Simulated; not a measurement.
# Which isomer of C2H8BNO gives these data?

These gas-phase data were calculated for one isomer of C2H8BNO at B3LYP-D3(BJ)/def2-SVP (harmonic, unscaled wavenumbers; equilibrium rotational constants with average atomic masses):

| Quantity | Value |
| --- | --- |
| rotational constants | 15.88, 2.628, 2.321 GHz |
| all wavenumbers above 1500 cm⁻¹ | 3705, 3605, 3129, 3125, 3038, 3016, 2977, 2602, 1599, 1504 |

Candidates:

(1) `COB(C)N`, a singlet
(2) `CCOBN`, a singlet
(3) `CNBOC`, a singlet

Which candidate do the data belong to?

Candidate (2). The band at 2602 cm⁻¹ lies where the B–H stretch is expected; (1) has no mode between 2350 and 2900 cm⁻¹. 2 modes lie between 3250 and 3800 cm⁻¹, one for each N–H bond, while (3) has 1.

The same quantities for all candidates:

|  | rotational constants (GHz) | wavenumbers above 1500 cm⁻¹ | E above the lowest, B3LYP-D3(BJ)/def2-SVP (kcal/mol) |
| --- | --- | --- | --- |
| (1) | 7.609, 3.889, 2.66 | 3716, 3605, 3113, 3103, 3087, 3058, 3021, 2993, 1590 | 0.0 |
| (2) | 15.88, 2.628, 2.321 | 3705, 3605, 3129, 3125, 3038, 3016, 2977, 2602, 1599, 1504 | 7.2 |
| (3) | 28.73, 2.057, 1.967 | 3588, 3123, 3084, 3082, 3046, 3002, 2995, 2556, 1586 | 15.1 |

Harmonic stretches to hydrogen usually lie a few per cent above observed fundamentals. Each candidate is one conformer. Programs: an electronic-structure code.

Time and hardware: 6 timed runs behind this (inputs of 13 atoms) needed 22 s to 2.9 min of wall time each (median 1.8 min), on 2 threads of Intel Xeon at 2.7 GHz. Launch command: `dft run input.yaml --threads 2 --pin off --max-ram 4350MiB --events-out events.jsonl --progress --plain --runs-dir runs`. The hosts were shared, so the times are rough. The program was a development build.
